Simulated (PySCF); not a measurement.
Be(F)(OMe) (CH₃BeFO), SMILES C[O][Be][F]. Heavy atoms are numbered as in [Be:1]([F:2])[O:3][CH3:4]. Hydrogens are named by the atom that carries them.

Geometry: PBE-D3(BJ)/def2-TZVP. The values are those of a single conformer.

The numbers are results of PySCF with M06-2X/def2-TZVPD, not measurements.

Mulliken values depend strongly on the basis, most of all with diffuse functions as here. ESP charges are fitted to the potential on shells at 1.4 to 2.0 van der Waals radii. Atomic charges (e), one atom of each kind:

| atom | IAO | Mulliken | ESP fit | meta-Löwdin |
|---|---|---|---|---|
| Be1 | 1.69 | 0.15 | (withheld) | 1.55 |
| F2 | -0.85 | -0.31 | -0.47 | -0.81 |
| O3 | -1.07 | -0.19 | (withheld) | -0.98 |
| C4 (CH3) | -0.17 | -0.21 | (withheld) | -0.08 |
| H on C4 | 0.14 | 0.19 | 0.15 | 0.11 |

Task: Some entries are withheld; supply them. (Estimate from the structure and the level; the computed values follow.)

Result: 
- Be1, ESP fit: 0.79
- O3, ESP fit: -0.41
- C4 (CH3), ESP fit: -0.35
